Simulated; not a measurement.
Rg I, 111 electrons, occupied as [Rn] 5f14 6d10 7s1 (a chosen configuration; the ground configuration is not known). Method: scalar-relativistic Kohn-Sham, TASK exchange with Perdew-Wang LDA correlation, spin-unpolarised, spherical densities, finite nucleus; meta-GGA in the generalised Kohn-Sham scheme; Fermi nuclear charge, rms radius 6.05 fm (estimated from 0.836 A^(1/3) + 0.57 fm); computed with a radial shooting solver on a logarithmic mesh with Libxc functionals.

X-ray form factor f0, the Fourier transform of the density (f0(0) = 111):

sin(theta)/lambda (1/angstrom)  f0 (electrons)
0.05                                   109.636
0.1                                    105.969
0.15                                   100.936
0.2                                     95.423
0.25                                    89.985
0.3                                     84.874
0.4                                     75.841
0.5                                     68.245
0.6                                     61.817
0.8                                     51.631
1                                       44.106
1.25                                    37.300
1.5                                     32.252
2                                       24.472

The calculation behind this needed 0.26 s of wall time on one thread (processor not recorded).
